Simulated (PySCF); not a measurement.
# EPR parameters of [C5H10OSi]+

Species: C₅H₁₀OSi (charge +1 and doublet state).
Z-matrix (Å and degrees, GFN2-xTB geometry), rows numbered from 1:
```
Si
O   1  1.6801
C   2  1.2862  1  139.72
C   3  1.3803  2  121.83  1   179.96
C   4  1.4217  3  123.58  2   179.51
C   5  1.5492  4  118.91  3   147.29
C   6  1.4604  5   61.86  4   107.22
H   1  1.4587  2   98.21  3  -123.55
H   1  1.4581  2  109.34  3    -2.37
H   1  1.4594  2   98.60  3   118.76
H   3  1.0892  2  118.24  1    -0.02
H   4  1.0832  3  117.76  2    -0.40
H   5  1.0822  4  116.53  3    -0.08
H   6  1.0794  5  116.57  7  -110.71
H   6  1.0797  5  114.01  7   112.20
H   7  1.0794  5  116.50  6   110.61
H   7  1.0800  5  114.14  6  -112.12
```

The hyperfine couplings belong to this conformer and change with its torsions.

As a line formula: `[SiH3]O[CH+][CH]C1CC1` [radical] (charge +1).

Level of theory: PySCF, UKS B3LYP, pcH-1 on C H O Si, non-relativistic, mean-field spin-orbit, GIAO. Geometry: GFN2-xTB, one conformer, isolated ion. Couplings are sensitive to structure, and on GFN2-xTB geometries they can be far from those on DFT ones, by a factor of two or more for some ions and for spin on atoms past the first row. Stability of the SCF solution: not tested.

```json
{
  "g1, g2, g3": "2.00229, 2.00404, 2.00490",
  "g_iso": "2.00375",
  "Form of g": "rhombic: the two nearest values differ by 33 % of g3 − g1",
  "⟨S²⟩": "0.7524 (exact 0.7500)",
  "Total energy": "-560.99171 Eh"
}
```

Hyperfine couplings atom by atom, in G; T1 to T3 are the principal values of the dipolar part (MHz turned into gauss with g_iso; 10 G = 1 mT):

| atom | isotope | a_iso | of which spin–orbit | T1 | T2 | T3 | Mulliken spin population |
| --- | --- | --- | --- | --- | --- | --- | --- |
| Si1 | 29Si | 3.7 | 0.0 | -0.2 | 0.1 | 0.1 | -0.01 |
| O2 | 17O | -7.5 | 0.0 | -24.9 | 12.3 | 12.6 | 0.18 |
| C3 | 13C | 1.0 | 0.0 | -8.6 | -7.5 | 16.1 | 0.25 |
| C4 | 13C | 4.4 | 0.0 | -10.1 | -9.1 | 19.3 | 0.32 |
| C5 | 13C | -3.7 | 0.0 | -4.6 | -3.8 | 8.4 | 0.06 |
| C6 | 13C | 5.7 | 0.0 | -3.9 | -3.7 | 7.7 | 0.10 |
| C7 | 13C | 5.6 | 0.0 | -3.9 | -3.7 | 7.6 | 0.09 |
| H8 | 1H | 9.6 | 0.0 | -0.7 | -0.4 | 1.0 | 0.01 |
| H9 | 1H | -0.5 | 0.0 | -0.5 | -0.5 | 1.0 | 0.00 |
| H10 | 1H | 10.4 | 0.0 | -0.7 | -0.4 | 1.0 | 0.02 |
| H11 | 1H | -7.2 | 0.0 | -3.8 | -1.4 | 5.3 | -0.01 |
| H12 | 1H | -7.7 | 0.0 | -4.0 | -1.4 | 5.5 | -0.01 |
| H13 | 1H | -2.6 | 0.0 | -1.4 | -1.1 | 2.5 | 0.00 |
| H14 | 1H | -0.5 | 0.0 | -2.1 | 0.0 | 2.1 | 0.00 |
| H15 | 1H | 7.3 | 0.0 | -2.0 | -0.4 | 2.4 | 0.01 |
| H16 | 1H | -0.5 | 0.0 | -2.1 | 0.0 | 2.1 | 0.00 |
| H17 | 1H | 7.4 | 0.0 | -2.0 | -0.4 | 2.4 | 0.01 |

The Mulliken spin populations are largest on C4 (+0.32), C3 (+0.25), O2 (+0.18) and C6 (+0.10). Three atoms exceed +0.15.

The SMILES `[SiH3]O[CH+][CH]C1CC1` draws the unpaired electron on C4, whose computed spin population is only +0.32.

Axes: g2 points within 5° of the C4–H12 bond and g3 points within 6° of the Si1–O2 bond.

Under fast tumbling the dipolar parts average out, and these isotropic splittings remain: 1 × 1H (H12, I = 1/2, 2 lines) with 0.77 mT, 2 × 1H (H15/H17, I = 1/2, 3 lines) with 0.73 mT, 1 × 1H (H11, I = 1/2, 2 lines) with 0.72 mT, 3 × 1H (H8/H9/H10, I = 1/2, 4 lines) with 0.65 mT, 1 × 1H (H13, I = 1/2, 2 lines) with 0.26 mT and 2 × 1H (H14/H16, I = 1/2, 3 lines) with 0.05 mT.

Class means assume fast exchange of nuclei equivalent by connectivity; if that motion is slow, each nucleus keeps its own coupling. The three 1H nuclei of mean +18.2 MHz run from -1.4 to 29.1 MHz in the frozen geometry.

The 13C coupling of C6/C7 (mean 15.8 MHz) shows only in satellite lines or after enrichment, since that isotope makes up about 1.07 % of natural carbon.

The 17O coupling of O2 (-21.0 MHz) shows only in satellite lines or after enrichment, since that isotope makes up about 0.038 % of natural oxygen.

On one thread of an Arm Neoverse V1, shared host with 64 logical CPUs at a one-minute load of 30, this took 89 s wall (with the writing of density and orbital grids) and 1.0 GiB of memory at its peak.
